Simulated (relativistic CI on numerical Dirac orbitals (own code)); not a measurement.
Mt LXXXVIII: computed level list

Method of calculation: Dirac-Coulomb-Breit CI, orbitals from a KLI potential per configuration, model QED (radiative potential, 1s self-energy scaled to tabulated hydrogen-like ionisation energies), unscaled Slater integrals (own radial code, finite nucleus).

CI space (outside the closed core [Ne]): 3s²3p⁶3d⁴, 3s²3p⁵3d⁵, 3s²3p⁴3d⁶, 3s3p⁶3d⁵, 3p⁶3d⁶, 3s3p⁵3d⁶, 3s²3p⁶3d³4s, 3s²3p⁶3d³4p, 3s²3p⁴3d⁵4s, 3s²3p⁶3d³4d, 3s²3p⁵3d⁴4s, 3s²3p⁶3d³4f, 3s²3p⁴3d⁵4p, 3s²3p⁶3d²4s², 3s²3p⁵3d⁴4p, 3s²3p⁶3d²4s4p, 3s²3p⁶3d²4s4d, 3s²3p⁶3d³5s, 3s²3p⁶3d²4p², 3s²3p⁵3d³4s², 3s3p⁶3d⁴4s, 3s²3p⁶3d³5p, 3s²3p⁶3d²4p4d, 3s²3p⁵3d³4s4p, 3s²3p⁶3d³5d, 3s²3p⁶3d³5g, 3p⁶3d⁵4s. Levels of other configurations are missing.

The lowest level is 3s²3p⁶3d⁴ ³P0, with 62 % of that term; Hund's rules for 3s²3p⁶3d⁴ give ⁵D with J = 0, of which the calculation keeps J, while another term leads.

```tsv
No.	Configuration	Term	J	E (eV)	%	Next component (%)	jj configuration (%)
1	3s²3p⁶3d⁴	³P	0	0.00	62	21 ⁵D	3d3/2^4 (100)
2	3s²3p⁶3d⁴	⁵D	1	430.47	50	49 ³P	3d3/2^3 3d5/2 (100)
3	3s²3p⁶3d⁴	¹G	4	446.12	28	27 ³F	3d3/2^3 3d5/2 (100)
4	3s²3p⁶3d⁴	¹D	2	456.59	23	21 ³D	3d3/2^3 3d5/2 (100)
5	3s²3p⁶3d⁴	³F	3	461.15	33	20 ³G	3d3/2^3 3d5/2 (100)
6	3s²3p⁶3d⁴	⁵D	2	873.06	63	15 ³P	3d3/2^2 3d5/2^2 (100)
7	3s²3p⁶3d⁴	⁵D	0	875.48	68	26 ¹S	3d3/2^2 3d5/2^2 (100)
8	3s²3p⁶3d⁴	³H	4	877.03	41	29 ⁵D	3d3/2^2 3d5/2^2 (100)
9	3s²3p⁶3d⁴	⁵D	3	882.34	46	23 ³G	3d3/2^2 3d5/2^2 (100)
10	3s²3p⁶3d⁴	³H	5	883.46	65	35 ³G	3d3/2^2 3d5/2^2 (100)
11	3s²3p⁶3d⁴	¹I	6	885.73	58	42 ³H	3d3/2^2 3d5/2^2 (100)
12	3s²3p⁶3d⁴	³D	1	898.66	48	36 ³P	3d3/2^2 3d5/2^2 (100)
13	3s²3p⁶3d⁴	³F	3	898.76	44	28 ³G	3d3/2^2 3d5/2^2 (100)
14	3s²3p⁶3d⁴	³G	4	899.49	48	44 ¹G	3d3/2^2 3d5/2^2 (100)
15	3s²3p⁶3d⁴	³F	2	904.79	34	29 ³P	3d3/2^2 3d5/2^2 (100)
16	3s²3p⁶3d⁴	³F	2	926.95	58	25 ³P	3d3/2^2 3d5/2^2 (100)
17	3s²3p⁶3d⁴	³F	4	934.97	64	31 ¹G	3d3/2^2 3d5/2^2 (100)
18	3p⁵3d⁵(2D)	³F°	4	950.25	32	23 ⁵D°	3p3/2^3 3d5/2 (99)
19	3p⁵3d⁵(2D)	³P°	2	960.09	24	19 ³D°	3p3/2^3 3d5/2 (100)
20	3s²3p⁶3d⁴	¹D	2	960.69	58	21 ³P	3d3/2^2 3d5/2^2 (99)
21	3p⁵3d⁵(2D)	³D°	3	976.90	30	16 ³F°	3p3/2^3 3d5/2 (99)
22	3s²3p⁶3d⁴	¹S	0	993.08	65	35 ³P	3d3/2^2 3d5/2^2 (99)
23	3p⁵3d⁵(2F)	³D°	1	1025.68	32	21 ³P°	3p3/2^3 3d5/2 (100)
24	3s²3p⁶3d⁴	⁵D	4	1321.92	45	24 ³H	3d3/2 3d5/2^3 (100)
25	3s²3p⁶3d⁴	⁵D	3	1324.68	42	37 ³F	3d3/2 3d5/2^3 (100)
26	3s²3p⁶3d⁴	³H	6	1330.98	58	42 ¹I	3d3/2 3d5/2^3 (100)
27	3s²3p⁶3d⁴	³G	5	1332.52	65	35 ³H	3d3/2 3d5/2^3 (100)
28	3s²3p⁶3d⁴	³D	1	1334.19	38	31 ³P	3d3/2 3d5/2^3 (100)
29	3s²3p⁶3d⁴	³F	2	1348.61	45	33 ³P	3d3/2 3d5/2^3 (100)
30	3s²3p⁶3d⁴	³D	3	1350.68	37	28 ¹F	3d3/2 3d5/2^3 (100)
31	3s²3p⁶3d⁴	¹S	0	1363.56	58	37 ³P	3d3/2 3d5/2^3 (99)
32	3p⁵3d⁵(6S)	⁷P°	4	1371.06	28	26 ⁵D°	3p3/2^3 3d3/2^3 3d5/2^2 (99)
33	3s²3p⁶3d⁴	¹G	4	1375.71	57	25 ³F	3d3/2 3d5/2^3 (100)
34	3s²3p⁶3d⁴	³F	3	1378.04	62	33 ¹F	3d3/2 3d5/2^3 (100)
35	3s²3p⁶3d⁴	³P	1	1380.21	83	14 ³D	3d3/2 3d5/2^3 (100)
36	3s²3p⁶3d⁴	¹D	2	1382.74	46	26 ³P	3d3/2 3d5/2^3 (99)
37	3p⁵3d⁵(2F)	³F°	3	1383.43	22	19 ⁵P°	3p3/2^3 3d3/2^3 3d5/2^2 (99)
38	3p⁵3d⁵(2H)	³H°	6	1383.63	41	26 ⁵G°	3p3/2^3 3d3/2^3 3d5/2^2 (100)
39	3p⁵3d⁵(4D)	⁵F°	5	1384.47	29	26 ³G°	3p3/2^3 3d3/2^3 3d5/2^2 (100)
40	3p⁵3d⁵(2H)	³I°	7	1388.14	49	27 ⁵H°	3p3/2^3 3d3/2^3 3d5/2^2 (100)
41	3p⁵3d⁵(2F)	³F°	2	1388.88	23	18 ⁵P°	3p3/2^3 3d3/2^3 3d5/2^2 (100)
42	3p⁵3d⁵(4P)	³P°	1	1393.90	28	25 ⁵P°	3p3/2^3 3d3/2^3 3d5/2^2 (100)
43	3p⁵3d⁵(2F)	³F°	4	1394.84	34	19 ¹G°	3p3/2^3 3d3/2^3 3d5/2^2 (100)
44	3s²3p⁵3d⁵	³F°	3	1397.63	21	20 ⁵D°	3p3/2^3 3d3/2^3 3d5/2^2 (100)
45	3p⁵3d⁵(2G)	³H°	6	1407.75	45	22 ¹I°	3p3/2^3 3d3/2^3 3d5/2^2 (100)
```

Energies count from the lowest computed level; ° marks odd parity. Percentages are summed over parent terms; the parents shown are those of the largest component, closed shells are left out there. Filled j subshells are mostly left out of the jj labels.

The mean weight of the leading LS term, summed over parents, in these 45 levels is 45 %, and that of the leading jj configuration (from the same eigenvectors) 100 %, so jj coupling describes them better and the LS labels are nominal.

At this charge energies of transitions that change n are usually good to better than 1 %, and those within a shell (Δn = 0) to a few per cent.

LS names give the leading component of a level, which can be under half, so a name can repeat, a term be missing and a line seem to break the LS rules.

Time and hardware: the calculation behind this took 25 s (wall time) on one thread (processor not recorded).
